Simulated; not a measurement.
System: C4H3N2 (charge 0, doublet). It need not be the lowest isomer of its formula. 
Coordinates optimised at B3LYP-D3(BJ)/def2-TZVP:
```xyz
9

C      0.1239    -1.3527     0.0353
C      1.2525    -0.5782     0.1139
N      1.1247     0.7573     0.0786
C     -0.1130     1.2330    -0.0322
N     -1.2431     0.5353    -0.1123
C     -1.1261    -0.8012    -0.0779
H      2.2538    -0.9821     0.2039
H     -0.2119     2.3129    -0.0603
H     -2.0370    -1.3842    -0.1421
```
Charge 0, spin multiplicity 2.

Total electronic energies in hartree. Valence correlation only, unless marked. Open shells are spin-unrestricted. No spin-orbit coupling. No relativistic terms. CBS(X,Y): correlation extrapolated as X^-3; Hartree-Fock from the larger set. The bracket is a focal-point correction in the basis named. The program attaches cautions to a run behind SCS-MP2/STO-3G: large difference.

The UHF reference is spin-contaminated (<S^2> 0.61 over the pure value in the largest basis). The T1 diagnostic of CCSD in the largest basis is 0.049, which is high, so the coupled-cluster rows are less sure than usual.

```tsv
level	program	energy (Eh)
HF/cc-pVDZ	unnamed code	-262.06822
HF/cc-pwCVTZ	unnamed code	-262.13418
HF/cc-pVQZ	unnamed code	-262.14942
PBE/def2-TZVPD	unnamed code	-263.41736
revPBE-D3(BJ)/def2-TZVPD	unnamed code + dftd3	-263.68925
revPBE-D4/def2-TZVPD	unnamed code + dftd4	-263.69706
r2SCAN-D3(BJ)/def2-TZVPD	unnamed code + dftd3	-263.59095
r2SCAN-D4/def2-TZVPD	unnamed code + dftd4	-263.59075
PBE0/6-31G*	unnamed code	-263.32970
PBE0-D3(BJ)/def2-TZVPD	unnamed code + dftd3	-263.43010
PBE0/def2-TZVPD	unnamed code	-263.42319
BHLYP-D4/def2-TZVPD	unnamed code + dftd4	-263.58159
BHLYP/def2-TZVPD	unnamed code	-263.57241
r2SCANh-D4/def2-TZVPD	unnamed code + dftd4	-263.57458
LC-wPBE-D3(BJ)/def2-TZVPD	unnamed code + dftd3	-263.53976
MP2/cc-pwCVTZ	unnamed code	-263.07641
RI-MP2/cc-pVTZ	unnamed code	-263.05844
SCS-MP2/STO-3G	unnamed code	-259.00631
SCS-MP2/cc-pVTZ	unnamed code	-263.03196
CCSD/cc-pVTZ	unnamed code	-263.11183
CCSD(T)/cc-pVDZ	unnamed code	-262.92196
RI-MP2/CBS(cc-pVTZ,cc-pVQZ)+[CCSD(T)-MP2]/cc-pVDZ	unnamed code	-263.2893
CCSD(T)/CBS(cc-pVTZ,cc-pVQZ)	unnamed code	-263.2845
```

Totals of different functionals don't rank their quality; only differences between species are comparable.
